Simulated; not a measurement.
Calculated with an electronic-structure code (gas phase, PBE0-D4/def2-TZVP geometries, no zero-point term in ΔE). CBS: MP2 limit from def2 TZ/QZ plus the TZ coupled-cluster correction, frozen cores. This one scheme is used for every species. Functionals use def2-TZVPP. One conformer a species, not always the lowest. Close contacts that the SMILES don't draw, and that count in the energies: O···B 1.68 Å in `BCO`.

Reaction (ligand exchange at the Si–Cl bond): `[AlH2][SiH2]Cl` + `BCO` → `BCO[SiH2][AlH2]` + HCl

(1) Is it downhill or uphill in electronic energy at CCSD(T)/CBS, and by how much? (An estimate is asked.)

(2) What do these levels give: r2SCAN, CCSD/def2-TZVPP, CCSD(T)/def2-TZVPP, HF/def2-QZVPP, HF/CBS(def2), CCSD/CBS(def2)? (An estimate is asked.)

Largest T1 diagnostic among the species: 0.012.

## Answers

(1) The program gave: Uphill: ΔE = +19.2 kJ/mol.

(2) The calculation gave: r2SCAN 26.1, CCSD/def2-TZVPP 13.6, CCSD(T)/def2-TZVPP 18.4, HF/def2-QZVPP -9.5, HF/CBS(def2) -9.7, CCSD/CBS(def2) 14.4 kJ/mol.

In def2-TZVPP, CCSD(T) changes the Hartree–Fock value by +26.2 kJ/mol (the triples alone add +4.8 kJ/mol) and MP2 changes it by +32.7 kJ/mol. The D4 term adds −5.7 kJ/mol with B3LYP and −3.6 kJ/mol with PBE0; it sums over pairs of atoms, weighted by their polarisabilities, and B3LYP, whose exchange is more repulsive, gets the larger term.

B3LYP here is the variant with VWN-RPA as its local correlation; programs differ in this.

Wall-clock times of runs on species here (2 to 8 atoms): CCSD(T)/def2-QZVPP single point, 0.95 s; PBE0-D4/def2-TZVP vibrational analysis (3 runs), 1.5 to 69 s each. They ran on 2 threads of Arm Neoverse V1 or Arm Neoverse V2 (where recorded). Some hosts were shared with other jobs. The program was a development build.
